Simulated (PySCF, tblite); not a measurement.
Isomers of C8H15P. Method: GFN2-xTB as coded in tblite; computed harmonic values from a numerical Hessian at the method's own geometry, unscaled. Errors from tens to a few hundred cm⁻¹ against measured bands are possible. One conformer each.

Electronic energies: PBE0/pcSseg-1 single points on the GFN2-xTB geometries (PySCF, gas phase).

| SMILES | electronic energy, lowest = 0 (kJ/mol) |
| --- | --- |
| CC1=CCCP1C(C)C | 0.0 |
| C#CP(CC)C(C)(C)C | 151.5 |
| C=CCP(C)C1CCC1 | 110.4 |

Question: How do GFN2-xTB zero-point energies change the relative energies?

Answer: 
| SMILES | ZPE (kJ/mol) | of it from modes above 1550 cm⁻¹ | electronic (kJ/mol) | with ZPE, lowest = 0 (kJ/mol) | lowest mode (cm⁻¹) | rings |
| --- | --- | --- | --- | --- | --- | --- |
| CC1=CCCP1C(C)C | 546.0 | 278.8 | 0.0 | 0.0 | 55 | 1 |
| C=CCP(C)C1CCC1 | 541.5 | 279.8 | 110.4 | 106.0 | 44 | 1 |
| C#CP(CC)C(C)(C)C | 537.2 | 285.0 | 151.5 | 142.7 | 51 | 0 |

The zero-point energies span 8.8 kJ/mol, from `C#CP(CC)C(C)(C)C` to `CC1=CCCP1C(C)C`. The order is unchanged.

Question: And how do the electronic energies of GFN2-xTB itself compare?

Answer: `CC1=CCCP1C(C)C` 0.0; `C=CCP(C)C1CCC1` 92.1; `C#CP(CC)C(C)(C)C` 152.5 kJ/mol, lowest = 0. Against the energies above, taken from the same isomer `CC1=CCCP1C(C)C`, the largest difference is 18.3 kJ/mol.

Question: What do entropy and thermal enthalpy add at 298.15 K and 1 bar (rigid rotor, harmonic oscillator, one conformer each)?

Answer: 
| SMILES | point group | symmetry number | S (J/(mol K)) | H − H(0) (kJ/mol) | ZPE + H − H(0) − TS (kJ/mol) |
| --- | --- | --- | --- | --- | --- |
| CC1=CCCP1C(C)C | C1 | 1 | 433.2 | 32.39 | 449.2 |
| C=CCP(C)C1CCC1 | C1 | 1 | 451.6 | 32.98 | 439.9 |
| C#CP(CC)C(C)(C)C | C1 | 1 | 459.9 | 36.57 | 436.6 |

Wall time of the runs with 24 atoms in the input, where recorded: PBE0/pcSseg-1 NMR shielding in PySCF (3 runs), 50 s to 2.2 min each. They ran on one thread of Arm Neoverse V1 (where recorded). Some hosts were shared with other jobs.
